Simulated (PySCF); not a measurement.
## Stationary points of ThO₂

Method: PySCF, PBE, basis Th Stuttgart RSC 1997 with ECP60, O def2-TZVP (scalar-relativistic core potentials, no spin–orbit coupling, density fitting).

Relaxations began from a few typed shapes. The search is not exhaustive: other isomers or separated fragments can lie lower, and high-lying points may rest on an excited occupation.

**Question.** Which is the lowest minimum found?
A. singlet D∞h: Th–O 1.899 Å (×2); O–Th–O 180.0°
B. singlet C2v: Th–O 1.902 Å (×2); O–Th–O 117.6°

**Answer.** B. The others lie at 37.7 (singlet D∞h, a saddle point) kJ/mol above it.

Formally Th is in oxidation state +4, with 0 electrons left for the f, d and s shells; the Mulliken f population is 1.01.

For the lowest minimum: spin–orbit coupling, left out here, can matter for elements this heavy.

Time and hardware: of two timed runs behind this (inputs of 3 atoms), the shorter took 43 s of wall time and the longer 52 s, on 4 threads of Arm Neoverse V2. The hosts were shared, so the times are rough.
